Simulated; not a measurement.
Two structures, one formula

The two ends of one reaction step of CH₄Cl₂Zn, closed shell (PBE0-D4/def2-TZVP).

A:

Zn1  (-1.276, -0.615, -1.387)
Cl2  (-0.928, -2.640, -1.012)
Cl3  (-1.740, 1.358, -1.886)
H4  (0.710, -0.709, 0.766)
C5  (0.784, 0.376, 0.852)
H6  (-0.182, 0.805, 1.121)
H7  (1.505, 0.614, 1.634)
H8  (1.127, 0.812, -0.087)
(Å)

B:

```xyz
8
angstrom
Zn -0.8059 0.6418 -0.6439
Cl -0.3693 -2.3332 -0.9318
Cl -2.3120 0.6704 -2.1317
H 0.5498 -2.4348 -0.0452
C 0.5346 0.8370 0.7335
H 0.6089 1.8735 1.0664
H 0.2820 0.2173 1.5968
H 1.5118 0.5277 0.3559
```

Basis: def2-TZVPP; cores frozen in the correlated methods. The 3s and 3p shells of Cu and Zn are frozen; filled d shells are correlated. B3LYP uses VWN-RPA correlation.

Problem. Which structure is lower at CCSD(T), and by how much? (To be estimated.)

Solution. By the calculation: A, by 1.336 eV (electronic energy, against the other). By their contacts, A is a complex of ZnCl₂ + CH₄ and B is a complex of CH₃ClZn ([CH3][Zn][Cl]) + HCl.

All methods give the same order:

| method | E(B) − E(A) (eV) |
| --- | --- |
| SPW92 | 1.146 |
| PBE-D4 | 1.246 |
| BLYP-D4 | 1.275 |
| r2SCAN-D4 | 1.361 |
| B97M-V | 1.409 |
| PBE0-D4 | 1.349 |
| B3LYP-D4 | 1.355 |
| r2SCAN0-D4 | 1.423 |
| BHLYP-D4 | 1.484 |
| CAM-B3LYP-D4 | 1.365 |
| wB97X-V | 1.383 |
| wB97M-V | 1.341 |
| B2PLYP | 1.369 |
| PBE-QIDH | 1.397 |
| RPA on PBE | 1.268 |
| HF | 1.732 |
| MP2 | 1.310 |
| CCSD | 1.379 |
| CCSD(T) | 1.336 |

The T1 diagnostic stays at or below 0.013.

Labels in which every atom is bracketed show which atoms are joined, not bond orders.

For scale, one of the runs: CCSD(T)/def2-TZVPP, 235 basis functions, launched by `dft run in.yaml --threads 8 --pin off --events-out ev --progress --plain --max-ram 19148MiB`. The run took 82 s on 8 CPU threads of an Intel Xeon (shared host), with 4 GiB of host memory at its peak.
